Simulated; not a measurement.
Results of a calculation; reference values are marked as such.
The einsteinium ion Es2+, 97 electrons, occupied as [Rn] 5f11. Level of theory: scalar-relativistic Kohn-Sham, BLYP, spin-polarised, spherical densities, point nucleus; open shells are filled with parallel spins first (spin-orbit coupling, left out, can overturn this in heavy ions) (a radial shooting solver on a logarithmic mesh with Libxc functionals).

Normalised radial functions P(r) = r R(r), r in bohr:

```
   r/bohr * 6p down, o 5f up, + 7s down (the largest magnitude, 1.01, reaches the edge; | marks zero, & curves that meet)
 0.002083                             &+
 0.002445                             &+
 0.002869                             &+
  0.00334                             &+
  0.00392                             o&
   0.0046                             o&
 0.005355                             o&
 0.006284                             o&
 0.007374                             o+*
 0.008585                             o+*
  0.01007                             o+*
  0.01182                             &  *
  0.01376                             &  *
  0.01615                            +o   *
  0.01895                            +o   *
  0.02206                            +o   *
  0.02589                           + o    *
  0.03039                           + o   *
  0.03537                           + o   *
  0.04151                           + |o *
  0.04871                            +|&
  0.05671                            *+ o
  0.06655                          *  |+ o
   0.0781                        *    | + o
  0.09165                       *     |  + o
   0.1067                       *     |  +   o
   0.1252                         *   | +      o
   0.1469                            *+           o
   0.1711                           + |  *         o
   0.2007                         +   |      *      o
   0.2356                         +   |        *   o
   0.2742                           + |       *  o
   0.3218                             +  *  o
   0.3777                          *  o   +
   0.4396                    * o      |    +
   0.5159              o *            |    +
   0.6055        o         *          | +
   0.7048    o                   *  + |
   0.8271  o                    +     |   *
   0.9707   o                 +       |             *
     1.13     o               +       |                    *
    1.326         o              +    |                       *
    1.556             o               |+                      *
    1.812                 o           |      +             *
    2.126                    o        |           +   *
    2.495                       o     |          *    +
    2.928                         o   |      *         +
    3.408                           o |   *           +
        4                            o| *          +
    4.694                            o|*       +
    5.464                             &     +
    6.412                             &  +
    7.525                             &+
     8.76                             &
    10.28                             &
```

6p down: eigenvalue -38.340 eV, 4 radial nodes at r = 0.0539, 0.153, 0.348, 0.774 bohr, <r> = 1.63 bohr, 90 % of the charge inside 2.37 bohr. 5f up: eigenvalue -19.618 eV, 1 radial node at r = 0.377 bohr, <r> = 1.14 bohr, 90 % of the charge inside 1.84 bohr. 7s down (empty): eigenvalue -15.703 eV, 6 radial nodes at r = 0.0133, 0.0559, 0.144, 0.314, 0.657, 1.52 bohr, <r> = 3.28 bohr, 90 % of the charge inside 4.67 bohr.

Time and hardware: the run behind this needed 0.45 s of wall time on one thread (processor not recorded).
